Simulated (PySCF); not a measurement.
The multiplicity was assumed; other spin states weren't computed. def2 core potentials replace the inner electrons of W.

B3LYP has the VWN-RPA correlation part, as in Gaussian. Excitations are Tamm–Dancoff values on a coarser integration grid. The basis has no diffuse functions, so Rydberg states are missing or too high.

Cartesian coordinates (Å):
```xyz
16

W      0.0020     0.0206    -0.5362
C      2.0685     0.0181    -0.5127
O      3.2291     0.0146    -0.5142
C     -2.0646     0.0144    -0.5126
O     -3.2252     0.0090    -0.5140
C     -0.0005     2.0852    -0.6301
O     -0.0014     3.2401    -0.7499
C      0.0043    -2.0457    -0.5974
O      0.0060    -3.2028    -0.6926
C      0.0022     0.0097    -2.5059
O      0.0024     0.0100    -3.6731
C     -0.0051    -0.0499     2.2820
H      0.0245     0.8081     1.5535
H     -0.0380    -1.0562     1.8213
H      0.9110     0.0318     2.8924
H     -0.9153     0.0928     2.8899
```
Charge 0, spin multiplicity 1.

Task: What is the computed S1 oscillator strength, total energy, HOMO, LUMO, S1 excitation (TDA), charge on the central atom (Mulliken), T1 excitation (TDA) and dipole moment (PySCF with B3LYP-D3(BJ)/def2-TZVP // PBE-D3(BJ)/def2-SVP)?

Result: 
| Item | Value |
|---|---|
| S1 oscillator strength | 0.015 |
| total energy | -674.6921 Ha |
| HOMO | -6.61 eV |
| LUMO | -2.90 eV |
| S1 excitation (TDA) | 2.84 eV |
| charge on the central atom (Mulliken) | 0.21 e |
| T1 excitation (TDA) | 2.32 eV |
| dipole moment | 0.825 e·Å |
